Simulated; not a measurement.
The numbers below are computed, except where a source is named.
Polarisability of the titanium ion Ti2+, [Ar] 3d2, at imaginary frequency. Level of theory: scalar-relativistic Kohn-Sham, LDA (Slater exchange, Perdew-Wang correlation), spin-polarised, spherical densities, finite nucleus; open shells are filled with parallel spins first; Fermi nuclear charge, rms radius 3.5921 fm (a radial shooting solver on a logarithmic mesh with Libxc functionals). Response by self-consistent Sternheimer equations with the Hartree and adiabatic LDA kernel, the relativistic mass of each level held fixed and spin-orbit coupling left out.

| w (hartree) | alpha1(iw) (bohr^3) |
|---|---|
| 0.00266 | 5.271 |
| 0.0143 | 5.265 |
| 0.0360 | 5.237 |
| 0.0697 | 5.147 |
| 0.118 | 4.945 |
| 0.186 | 4.590 |
| 0.280 | 4.093 |
| 0.413 | 3.520 |
| 0.605 | 2.921 |
| 0.892 | 2.300 |
| 1.35 | 1.650 |
| 2.12 | 1.012 |
| 3.59 | 0.4919 |
| 6.94 | 0.1744 |
| 17.5 | 0.03809 |

Static values: alpha1 = 5.271 bohr^3 (0.7810 angstrom^3; uncoupled 6.576). C6 = 15.77, triple-dipole C9 = 53.44 atomic units. One-pole (London) frequency 4 C6 / (3 alpha1^2) = 0.757 hartree, against 0.757 for minus the highest occupied eigenvalue.

The calculation behind this took 0.52 s on one thread (processor not recorded).
